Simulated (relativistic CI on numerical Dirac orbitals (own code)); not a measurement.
Method of calculation: Dirac-Coulomb-Breit CI, KLI orbitals optimised for each configuration, model QED (radiative potential, 1s self-energy scaled to tabulated hydrogen-like ionisation energies up to Z = 110 and extrapolated), unscaled Slater integrals (own radial code, finite nucleus).

The strongest absorption lines from the ground level of an ion, among the configurations computed and to levels below about 19000 eV (vacuum wavelength in nm, gf): 0.08714 (0.029), 0.09108 (0.072), 0.11457 (0.053), 0.12942 (0.28), 0.16184 (6.2e-05), 0.30692 (0.00019), 0.36589 (1.2), 4.1564 (0.035).

Which ion is it?
A. Rf⁹²⁺
B. Cn¹⁰²⁺
C. Cm⁸⁴⁺
D. Cn¹⁰⁰⁺

D. Cn¹⁰⁰⁺ has 12 electrons and the ground level 3s2 1S_0; the strongest line goes to 3s 3p 1P°_1. The pattern of lines fixes the number of electrons, and along that sequence the line energies rise steadily with the charge (about as its square where n changes within one kind of shell, about linearly where n is kept but much faster in heavy ions where fine structure, which grows about as Z⁴, sets the gap, and irregularly where shells cross), which fixes Z. Configurations outside the model, such as inner-shell arrays, can give stronger lines. At this charge energies of transitions that change n are usually good to better than 1 %, and those within a shell (Δn = 0) to a few per cent.

LS names give the leading component of a level, which can be under half, so a name can repeat, a term be missing and a line seem to break the LS rules.

Timing: the run behind this took 1.2 s (wall time) on one thread (processor not recorded).
